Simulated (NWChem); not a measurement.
Species: C2H8BFO; SMILES of its parts CB(C)F.O

```xyz
13

B      0.0069     0.2278     0.1289
F     -0.0074    -0.2244     1.4418
C      1.4074     0.8072    -0.3567
H      2.2654     0.1847    -0.0478
H      1.5610     1.7954     0.1087
H      1.4600     0.9534    -1.4468
C     -1.3559     0.8896    -0.3585
H     -2.2499     0.3194    -0.0510
H     -1.3982     1.0390    -1.4486
H     -1.4509     1.8852     0.1069
O     -0.0406    -1.3819    -0.6868
H     -0.8241    -1.8184    -0.3227
H      0.7128    -1.8656    -0.3188
```
Atoms are numbered in this order, from 1.

Results from NWChem. The geometry was optimised at PBE0/def2-SVP. Not confirmed as a minimum by frequencies. GIAO values for the isolated, static molecule; σ is the absolute isotropic shielding, δ = σ(reference) − σ with the isolated reference molecule computed at the same levels (11B: boron trifluoride, 13C: tetramethylsilane, 19F: trichlorofluoromethane, 1H: tetramethylsilane, 17O: water).

For level PBE0/pcSseg-1:

```yaml
"δ F2 (ppm)": -129.0
"δ O11 (ppm)": 85.7
"δ H12 (ppm)": 2.43
```

Task: What are these values for level PBE/pcSseg-1?

Result: 
- δ F2 (ppm) = -141.6
- δ O11 (ppm) = 95.4
- δ H12 (ppm) = 2.15
